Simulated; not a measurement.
CH2AlNS⁺, that is AlH2(NCS) with one electron fewer. The state is a doublet with charge 1. Geometry r2SCAN-D4/def2-TZVP, that of the neutral singlet; atoms count from 1.

```tsv
atom	x (Å)	y (Å)	z (Å)
Al1	-0.111	-0.076	-1.304
H2	1.010	0.624	-2.157
H3	-1.354	-0.851	-1.879
N4	0.043	0.010	0.467
C5	0.141	0.093	1.656
S6	0.271	0.200	3.217
```

**Question.** Estimate the Mulliken populations from the PBE0/def2-TZVP orbitals of the program.

**Answer.** 
| atom | charge (e) | spin (α − β) |
| --- | --- | --- |
| Al1 | 0.46 | -0.01 |
| H2 | 0.03 | 0.08 |
| H3 | 0.03 | 0.08 |
| N4 | -0.05 | 0.34 |
| C5 | 0.24 | -0.18 |
| S6 | 0.30 | 0.70 |
Mulliken values and Mayer orders depend strongly on the basis.

**Question.** Where does the spin sit?

**Answer.** Summed by element: Al -0.01, H 0.15, N 0.34, C -0.18, S 0.70, of 1 unpaired in all. Largest on single atoms: S6 0.70, N4 0.34, C5 -0.18.

**Question.** And the Mayer bond orders between bonded heavy atoms (over 0.3)?

**Answer.** Al1–N4 0.95 (1.78 Å); N4–C5 2.02 (1.20 Å); C5–S6 1.80 (1.57 Å).
